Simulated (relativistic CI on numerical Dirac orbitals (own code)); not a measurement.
Th3+: 4f photoemission

Computed with this model: Dirac-Coulomb-Breit CI, KLI orbitals optimised for each configuration, a model potential for QED, valence Slater integrals scaled by 0.9, multiplet model of photoemission in the sudden approximation; configurations [Rn] 5f → [Xe] 4f13 5d10 5f 6s2 6p6; 300 K; Lorentzian 0.35 eV and Gaussian 0.6 eV FWHM. Energies are those of the free ion, without screening or charge transfer. The energies are binding energies and can lie tens of eV above those of solids. S is read from ⟨S²⟩ = S(S + 1).

Field parameters in Wybourne normalisation; cubic f-shell fields have B⁴₄ = √(5/14) B⁴₀ and B⁶₄ = −√(7/2) B⁶₀. The field is a parameter set, without covalency.

free ion: ground-state S = 0.50, centroid 366.52 eV. Peaks (eV, height): 362.7 (100), 372.0 (77).

Oh, B40 = -6330, B60 = 1890 cm⁻¹: ground-state S = 0.50, centroid 366.52 eV. Peaks (eV, height): 362.3 (100), 372.0 (76).

Oh, B40 = 6260, B60 = 1450 cm⁻¹: ground-state S = 0.50, centroid 366.52 eV. Peaks (eV, height): 362.3 (100), 371.5 (66), 372.0 (65).

Strongest unbroadened transitions for free ion:

| Energy (eV) | Relative strength |
| --- | --- |
| 361.37 | 15.1 |
| 362.09 | 100.0 |
| 362.42 | 2.2 |
| 362.54 | 36.3 |
| 362.86 | 50.4 |
| 362.89 | 63.5 |
| 363.20 | 4.1 |
| 363.37 | 2.8 |
| 363.57 | 1.6 |
| 366.04 | 1.6 |
| 370.94 | 13.8 |
| 371.29 | 62.3 |
| 371.61 | 3.5 |
| 371.95 | 39.4 |
| 372.01 | 23.1 |
| 372.16 | 5.7 |
| 372.21 | 52.0 |
| 381.57 | 4.1 |
